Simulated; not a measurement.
Reactions of C$_{4}$H$_{6}$Si (`C=CC1=C[SiH2]1`).

Program: an electronic-structure code. Geometries: PBE0-D4/def2-TZVP. ΔE: electronic, gas phase. CCSD(T)/CBS is the MP2 limit (def2-TZVPP, def2-QZVPP) plus CCSD(T) − MP2 in def2-TZVPP, frozen cores. This one scheme is used for every species. Functionals use def2-TZVPP. For Se outer-core shells are correlated without core-valence functions, which leaves a few kJ/mol of doubt a bond. Scalar relativity is left out up to krypton. One conformer a species, not always the lowest.

| reaction | CCSD(T)/CBS(def2) (kJ/mol) |
| --- | --- |
| `C=CC1=C[SiH2]1` + `N=C[SeH]` → `C=C[Se]C=N` + `C1=C[SiH2]1` | 32 |
| `C=CC1=C[SiH2]1` + HCl → `ClC1=C[SiH2]1` + `C=C` | 52 |
| `C=CC1=C[SiH2]1` + NH₃ → `NC1=C[SiH2]1` + `C=C` | ? |
| `C=CC1=C[SiH2]1` + CH₃NH₂ → `C=CNC` + `C1=C[SiH2]1` | 33 |

Q: Fill in the missing values. (Estimate.)

A: The calculation gave: `C=CC1=C[SiH2]1` + NH₃ → `NC1=C[SiH2]1` + `C=C`: +31.5 kJ/mol.

Largest T1 diagnostic: 0.013, for `NC1=C[SiH2]1`.

Wall times of runs on species here: PBE0-D4/def2-TZVP vibrational analysis (10 runs), 1.5 s to 2.6 min each. They ran on 2 to 4 threads of various AMD EPYC, Arm Neoverse and Intel Xeon processors (where recorded). Some shared hosts; development build.
